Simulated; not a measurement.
Exchange energies: the exact (Fock) value of the Kohn-Sham orbitals and density-functional approximations, as 100 (|E| - |E exact|)/|E exact|, negative where the magnitude is too small. Species: He+ 1s1; Hs2+ [Rn] 5f14 6d5 7s1. All-electron calculation, non-relativistic Kohn-Sham, exchange-only B88, spin-polarised, spherical densities, point nucleus. Program: a radial shooting solver on a logarithmic mesh with Libxc functionals. Every spin shell is full or empty, so the densities are truly spherical. Functionals are evaluated on that one density, not self-consistently.

| functional | He+ | Hs2+ |
|---|---|---|
| exact (hartree) | -0.620064 | -560.952 |
| LDA | -14.13 | -3.33 |
| PBE | -1.88 | -0.34 |
| revPBE | -0.41 | -0.28 |
| RPBE | -0.19 | -0.25 |
| PW86 | -0.11 | -0.50 |
| WC | -3.86 | -0.56 |
| AM05 | -10.92 | -3.18 |
| B86b | -0.93 | -0.04 |
| G96 | -0.25 | +0.47 |
| revTPSS | +0.09 | -0.89 |
| r2SCAN | +0.11 | -0.25 |
| MS2 | +0.15 | -0.70 |
| Tao-Mo | +0.15 | -0.83 |
| TASK | +0.11 | -1.61 |
| MVS | +0.12 | +0.02 |

Timing: of two timed runs behind this, the shorter took 0.08 s of wall time and the longer 0.51 s, on one thread (processor not recorded).
